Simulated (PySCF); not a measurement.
Ga(H)2(Cl)(NH3) (ClGaH5N), SMILES N.[Cl][GaH2] (of its parts, which are bonded in the computed structure), neutral, multiplicity 1.

Geometry optimised at PBE0-D3(BJ)/def2-SVP.

Calculation: PySCF with PBE0/def2-TZVPD.

total energy: -2442.45538 hartree
point group: Cs
highest occupied level: -7.61 eV
lowest empty level: -0.71 eV
orbital gap: 6.89 eV
dipole moment: 5.66 D
quadrupole, principal values (traceless, Buckingham form, about the centre of nuclear charge): -8.61, -4.44, 13.05 D·Å
mean static polarisability: 58.6 bohr³ (8.68 Å³)
polarisability, principal values: 54.8, 56.9, 64.0 bohr³
